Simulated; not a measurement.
Valence configurations of neutral radium (all share [Rn]). Calculated with a radial shooting solver on a logarithmic mesh with Libxc functionals: Dirac Kohn-Sham, PBE, spin-unpolarised, spherical densities, finite nucleus; open shells fill j = l - 1/2 first; Fermi nuclear charge, rms radius 5.7211 fm. Energies are relative to 7s2; eigenvalues in eV.

valence          E (eV)  e(5f5/2)  e(6d3/2)  e(7p1/2)  e(7s1/2)
7s2               0.000         -         -         -    -3.279
6d2               3.733         -    -1.051         -         -
5f1 7s1           4.429    -0.377         -         -    -5.459
5f0.5 7s1.5       1.975    -0.279         -         -    -4.842
5f1.5 7s0.5       6.983    -0.423         -         -    -5.541
6d1 7s1           1.851         -    -1.186         -    -3.058
6d0.5 7s1.5       0.919         -    -1.303         -    -3.155
7s1.5 7p0.5       1.002         -         -    -1.544    -3.570
7s1 7p1           2.025         -         -    -1.772    -3.836
5f0.5 7s0.5 7p1   4.262    -0.265         -    -2.958    -5.255

NIST lists [Rn] 7s2 as the ground configuration; this level of theory agrees among the configurations tried. The energies are those of spherical spin-averaged densities, not of single terms.

Time and hardware: 10 timed runs behind this took 0.23 to 0.61 s of wall time each (median 0.32 s), on one thread (processor not recorded).
